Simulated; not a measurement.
Results of a calculation; reference values are marked as such.
Species: neutral hydrogen. Configuration: 2p1 (not the ground configuration).

Level of theory: scalar-relativistic Kohn-Sham, Wu-Cohen GGA, spin-polarised, spherical densities, finite nucleus; open shells are filled with parallel spins first; Gaussian nuclear charge, rms radius 0.8783 fm (a radial shooting solver on a logarithmic mesh with Libxc functionals).

Energy parts (hartree):
total: -0.12663
kinetic: 0.12299
electron-nucleus: -0.24784
Hartree: 0.09084
exchange-correlation: -0.09261

Orbitals (lengths in bohr, moments of r in powers of bohr):
| orbital | occ. | eigenvalue (hartree) | <r^2> |
|---|---|---|---|
| 1s up | 0 | -0.39241 | 3.485 |
| 2p up | 1 | -0.06332 | 29.90 |

The highest occupied level is 2p up at -1.723 eV. The configuration is held as typed, so some empty levels lie below it. The density falls to 0.001 e/bohr^3 at r = 4.00 bohr.

Run time: the run behind this needed 0.04 s (wall time) on one thread (processor not recorded).
